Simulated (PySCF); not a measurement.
Spectrum to structure. Level of theory: TDDFT B3LYP/def2-SVPD, vertical, gas phase, core orbitals frozen in the response in PySCF 2.14.0, density-fitted response routines. Geometries: GFN2-xTB, one conformer each.

| state | E (eV) | f |
| --- | --- | --- |
| S1 | 6.99 | 0.024 |
| S2 | 7.41 | 0.0073 |
| S3 | 7.59 | 0.0061 |
| S4 | 7.82 | 0.015 |
| S5 | 7.99 | 0.011 |
| S6 | 8.13 | 0.037 |
| S7 | 8.28 | 0.048 |
| S8 | 8.46 | 0.0048 |

Triplets computed (Tamm–Dancoff): 6.46, 6.75, 7.10 eV.

Orbital energies (eV): HOMO-3 -9.58, HOMO-2 -8.99, HOMO-1 -8.94, HOMO -8.31, LUMO -0.23, LUMO+1 0.49, LUMO+2 0.69.

Problem. Which candidate is it?
A. `C=C[SiH2][C@H](Cl)[SiH2]O`
B. `F[C@@H](Cl)[C@@H]1CO1`
C. `C=C[C@@H](Cl)[SiH2][SiH2]O`

Solution. B. Its S1, at 6.99 eV, is the highest among the candidates; the nearest of the others has S1 at 5.93 eV. S1 is HOMO→LUMO (90%). Löwdin shares by element: HOMO oxygen 54%, chlorine 17%, carbon 14% or more; LUMO chlorine 53%, carbon 26% or more, oxygen 5%, fluorine 5%. At the same level the other candidates give, for their lowest levels:
- `C=C[C@@H](Cl)[SiH2][SiH2]O`: 5.56 eV (f 0.006); 5.84 eV (f 0.129); 6.26 eV (f 0.006); 6.35 eV (f 0.003); 6.49 eV (f 0.030); T1 4.24 eV; HOMO -7.20, LUMO -0.93 eV
- `C=C[SiH2][C@H](Cl)[SiH2]O`: 5.93 eV (f 0.005); 6.13 eV (f 0.003); 6.42 eV (f 0.017); 6.53 eV (f 0.010); 6.63 eV (f 0.009); T1 4.39 eV; HOMO -7.74, LUMO -0.90 eV

Conformer computed: `[F:1][C@@H:2]([Cl:3])[C@@H:4]1[CH2:5][O:6]1`: F1–C2–C4–C5 170°.

Cost: 3 timed runs behind this (TDDFT B3LYP/def2-SVPD; inputs of 10 to 16 atoms) needed 36 to 59 s of wall time each, on one thread of Arm Neoverse N1 or Arm Neoverse V1. The hosts were shared with other jobs.
